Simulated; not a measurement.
Trial structure: Ga(Me)2Cl (intended: SMILES [CH3][Ga]([CH3])[Cl]), torsions set: C2-Ga1-C6-H7 = -60 deg, C6-Ga1-C2-H3 = 180 deg.

```xyz
10

Ga     0.4661    -0.1975     0.2826
C     -1.1039    -1.5033     0.1638
H     -0.8421    -2.4367     0.6697
H     -1.3813    -1.7284    -0.8660
H     -1.9686    -1.0787     0.6803
C      0.6347     1.7048    -0.4487
H      0.5142     1.6934    -1.5355
H      1.6332     2.0939    -0.2307
H     -0.1087     2.3781    -0.0207
Cl     2.1563    -0.9256     1.3051
```
Charge 0, spin multiplicity 1.

Describe the outcome of relaxing it with B3LYP (VWN5)/def2-TZVP, restricted.

After 5 energy evaluations the energy has fallen by 2.87 kcal/mol and the intended bonds are there. The end point (C2v): saddle of order 2, 44i, 40i cm⁻¹. The set torsions now read -59, 178°. The lowest imaginary mode moves mainly H5, H4, H7, H9, H3. The symmetry of the start probably held the run here.
Displaced along the imaginary mode, the structure relaxes by a further 0.17 kcal/mol and now the bonds are those of the previous point (now against before: another conformation, C–Ga–C–H torsions 0/121/122° against 57/59/61/178/180°). The end point (C2v): minimum. The set torsions now read -121, 121°.

Final geometry:
Bonds (Å): Ga1–C2 1.972, Ga1–C6 1.972, Ga1–Cl10 2.195, C2–H3 1.092, C2–H4 1.090, C2–H5 1.091, C6–H7 1.092, C6–H8 1.092, C6–H9 1.090; angles (°): C2–Ga1–C6 132.8, C2–Ga1–Cl10 113.6, C6–Ga1–Cl10 113.6, Ga1–C2–H3 109.4, Ga1–C2–H4 112.0, Ga1–C2–H5 109.5, H3–C2–H4 109.1, H3–C2–H5 107.6, H4–C2–H5 109.2, Ga1–C6–H7 109.4, Ga1–C6–H8 109.5, Ga1–C6–H9 112.0, H7–C6–H8 107.6, H7–C6–H9 109.1, H8–C6–H9 109.2.

Bonds are judged by distance (1.2 times the sum of covalent radii, 1.32 for bridging hydrogen, 1.5 where pieces are held stiffly; atoms across a flat four-ring of two O, N, S or halogen bridges, and doubly bridged s-block atoms, are not joined).
